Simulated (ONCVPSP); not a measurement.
Before and after: ONCV potential for Am (Z = 95)

ONCVPSP 4.0.1 input, shortened (lines: element, Z, core and valence counts, functional; n l f; lmax; l rc ep ncon nbas qcut; lloc lpopt rc5 dvloc0; l nproj debl; icmod fcfact rcfact), LDA (Perdew-Wang 92), scalar-relativistic:

```
  Am 95.00   14    4  -001012      upf
    1    0    2.00
    2    0    2.00
    2    1    6.00
    3    0    2.00
    3    1    6.00
    3    2   10.00
    4    0    2.00
    4    1    6.00
    4    2   10.00
    4    3   14.00
    5    0    2.00
    5    1    6.00
    5    2   10.00
    5    3    6.00
    6    0    2.00
    6    1    6.00
    6    2    1.00
    7    0    2.00
    2
    0    2.20    0.00    4    8    6.80
    1    2.40    0.00    3    6    6.70
    2    4.00    0.00    5    9    3.90
    4    4    1.95    0.00
    0    3    3.80
    1    2    3.60
    2    2    3.70
    1    0.20    0.00
```

Change: all radii but the core radius scaled by about 1.23 (s 2.70, p 2.94, d 4.90 bohr); local potential polynomial inside 2.38 bohr (lpopt 4, dvloc0 0 Ha).

Cutoffs: the cutoffs (Ha) at which the residual kinetic energy of the hardest occupied pseudo-wave falls to 1 and 0.1 mHa per electron; they do not see the model core or the augmentation charge, which bear on the density cutoff. Errors are all-electron minus pseudo energies relative to the spin-unpolarised reference configuration.

Problem. Predict the effect on cutoff, ghosts and configuration errors.

Solution. The potential gets softer (14 Ha and 17 Ha → 12 Ha and 15 Ha); of the 3 tests that both files solve, the error grows in 3 and shrinks in 0 by more than 15 % and 0.3 meV (median size 18.3 → 42.4 meV); neither file shows a bound ghost. A larger radius leaves more room for a smooth pseudo-wave, so fewer plane waves are needed. More of the atom is replaced by a form fitted at one configuration, so other configurations suffer.

```csv
quantity,base,changed
"cutoff, loose",14 Ha,12 Ha
"cutoff, tight",17 Ha,15 Ha
loose cutoff by channel,"s 14 Ha, p 12 Ha, d 4.8 Ha","s 12 Ha, p 5.5 Ha, d 4.2 Ha"
bound ghosts,none,none
GHOST(+) flags under 300 eV,d at 237.7 eV,none
tests with a reliable result,3 of 4,3 of 4
"error for 6s2 6p6 6d1 7s1, meV [ΔE 7.27 eV]",-18,-42
"error for 6s2 6p6 6d1 7s0, meV [ΔE 20.21 eV]",-101,-229
"error for 6s2 6p6 6d2 7s0, meV [ΔE 9.28 eV]",-11,-26
"rms error of d²Exc/dni dnj with the model core, mHa",4.97,4.99
```

Of two timed runs behind this, the shorter took 5.9 s of wall time and the longer 6.2 s, on one thread (processor not recorded).
